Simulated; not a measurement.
Program: an electronic-structure code.

Input file:

```yaml
crystal:
  periodic: [false, false, false]
  atoms:
    - { symbol: "N", position_ang: [0.907085, 1.11943, 0.363034] }
    - { symbol: C, position_ang: [0.263662, 0.217629, 0.979725] }
    - { symbol: O, position_ang: [-0.391812, -0.903256, 0.558628] }
    - { symbol: Te, position_ang: [-0.351824, -1.387619, -1.449787] }
    - { symbol: H, position_ang: [0.93986, 0.929309, -0.658694] }
    - { symbol: H, position_ang: [0.145957, 0.261896, 2.085916] }
    - { symbol: H, position_ang: [-1.512928, -0.237379, -1.878823] }
basis:
  gaussian: { orbitals: def2-SVP }
hamiltonian:
  xc: pbe
  dispersion: d4
neb:
  order_check: false
  images: 5
  f_tol: 0.05
  max_iterations: 3
  final_atoms:
    - { symbol: "N", position_ang: [1.28386881, 1.11205832, 0.90035795] }
    - { symbol: C, position_ang: [0.37467281, 0.26951296, 0.62072541] }
    - { symbol: O, position_ang: [-0.46093549, 0.41373639, -0.44358142] }
    - { symbol: Te, position_ang: [-1.87547754, -1.0557791, -0.80070702] }
    - { symbol: H, position_ang: [1.29006173, 1.89214296, 0.21835965] }
    - { symbol: H, position_ang: [0.21671272, -0.63842815, 1.24428935] }
    - { symbol: H, position_ang: [-0.82890303, -1.99323337, -1.73944492] }
  initial_path:
    images:
      - { positions_ang: [[0.907085, 1.11943, 0.363034], [0.263662, 0.217629, 0.979725], [-0.391812, -0.903256, 0.558628], [-0.351824, -1.387619, -1.449787], [0.93986, 0.929309, -0.658694], [0.145957, 0.261896, 2.085916], [-1.512928, -0.237379, -1.878823]] }
      - { positions_ang: [[0.94257161, 1.13026605, 0.39560849], [0.28046156, 0.21231806, 0.93774688], [-0.55127353, -0.68411701, 0.52105696], [-0.57380562, -1.49527719, -1.28014778], [0.83043039, 1.17771665, -0.54676178], [0.32252133, 0.0394774, 1.95120361], [-1.25090573, -0.38037397, -1.97870738]] }
      - { positions_ang: [[0.97805822, 1.14110211, 0.42818298], [0.29726112, 0.20700712, 0.89576875], [-0.71073505, -0.46497802, 0.48348593], [-0.79578725, -1.60293537, -1.11050856], [0.72100079, 1.4261243, -0.43482956], [0.49908565, -0.1829412, 1.81649122], [-0.98888347, -0.52336894, -2.07859177]] }
      - { positions_ang: [[1.01354482, 1.15193816, 0.46075747], [0.31406068, 0.20169619, 0.85379063], [-0.87019658, -0.24583903, 0.44591489], [-1.01776887, -1.71059356, -0.94086934], [0.61157118, 1.67453195, -0.32289733], [0.67564998, -0.4053598, 1.68177883], [-0.7268612, -0.66636391, -2.17847615]] }
      - { positions_ang: [[1.10365282, 1.13864488, 0.60729096], [0.33426472, 0.22430178, 0.77610222], [-0.73377622, -0.02598056, 0.14941612], [-1.30367176, -1.49232207, -0.89414856], [0.8377347, 1.74706895, -0.14247834], [0.52267089, -0.48304925, 1.535949], [-0.76087515, -1.10865373, -2.03213241]] }
      - { positions_ang: [[1.19376082, 1.1253516, 0.75382446], [0.35446876, 0.24690737, 0.69841382], [-0.59735585, 0.19387791, -0.14708265], [-1.58957465, -1.27405058, -0.84742779], [1.06389821, 1.81960596, 0.03794066], [0.36969181, -0.5607387, 1.39011918], [-0.79488909, -1.55094355, -1.88578866]] }
      - { positions_ang: [[1.28386881, 1.11205832, 0.90035795], [0.37467281, 0.26951296, 0.62072541], [-0.46093549, 0.41373639, -0.44358142], [-1.87547754, -1.0557791, -0.80070702], [1.29006173, 1.89214296, 0.21835965], [0.21671272, -0.63842815, 1.24428935], [-0.82890303, -1.99323337, -1.73944492]] }
  n_images: 5
```

Launched with:

```bash
$ dft run input.yaml --threads 1 --pin off --max-ram 2048MiB --backend cpu --events-out ev --progress --plain --runs-dir out
```

Problem. Does this input run?

Solution. The program refused the input.

```
Error: YAML parse error: error: line 38 column 3: unknown field `n_images`, expected one of images, spring, climbing, order_check, relax_end_points, f_tol, exx_force_gate, max_iterations, max_displacement, density_extrapolation, optimiser, initial_path, freeze_fraction, magnetization_jump, magnetization_bend, levels_near_fermi, parallel_images, constraints, final_atoms
  --> <input>:38:3
   |
36 |       - { positions_ang: [[1.19376082, 1.1253516, 0.75382446], [0.3…
37 |       - { positions_ang: [[1.28386881, 1.11205832, 0.90035795], [0.…
38 |   n_images: 5
   |   ^ unknown field `n_images`, expected one of images, spring, climbing, order_check, relax_end_points, f_tol, exx_force_gate, max_iterations, max_displacement, density_extrapolation, optimiser, initial_path, freeze_fraction, magnetization_jump, magnetization_bend, levels_near_fermi, parallel_images, constraints, final_atoms
```

Run time: the PBE-D4/def2-SVP path search behind this (7 atoms in its input) lasted 0.03 s of wall time on one thread of Intel Xeon at 2.7 GHz. The host was shared, so the time is rough. The program was a development build.
